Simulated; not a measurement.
The numbers below are computed, except where a source is named.
All-electron atom: Po4+ in [Xe] 4f14 5d10 6s1 7s1 (not the ground configuration). Level of theory: Dirac Kohn-Sham, BLYP, spin-unpolarised, spherical densities, point nucleus (a radial shooting solver on a logarithmic mesh with Libxc functionals).

Radial electron density D(r) = 4 pi r^2 rho(r):

| r (bohr) | D(r) (e/bohr) |
|---|---|
| 0.0009564 | 13.59 |
| 0.001307 | 20.96 |
| 0.001785 | 31.64 |
| 0.002439 | 46.36 |
| 0.003332 | 65.27 |
| 0.004551 | 87.04 |
| 0.006218 | 108.0 |
| 0.008495 | 122.1 |
| 0.0116 | 123.9 |
| 0.01585 | 115.2 |
| 0.02166 | 110.3 |
| 0.02959 | 125.8 |
| 0.04075 | 153.4 |
| 0.05567 | 153.9 |
| 0.07605 | 129.3 |
| 0.1039 | 135.8 |
| 0.1419 | 148.9 |
| 0.1939 | 105.4 |
| 0.2649 | 89.77 |
| 0.3619 | 101.1 |
| 0.4944 | 60.68 |
| 0.6755 | 31.77 |
| 0.9228 | 24.85 |
| 1.261 | 13.34 |
| 1.736 | 4.153 |
| 2.372 | 0.8216 |
| 3.24 | 0.4513 |
| 4.427 | 0.2899 |
| 6.048 | 0.03989 |
| 8.262 | 0.0008140 |

D(r) has 5 maxima, at r = 0.0104, 0.0478, 0.133, 0.339, 3.40 bohr, and minima at 0.0205, 0.0851, 0.241, 3.02 bohr, inside which lie 2.03, 11.02, 30.07, 79.17 electrons.

Timing: the run behind this took 0.26 s of wall time on one thread (processor not recorded).
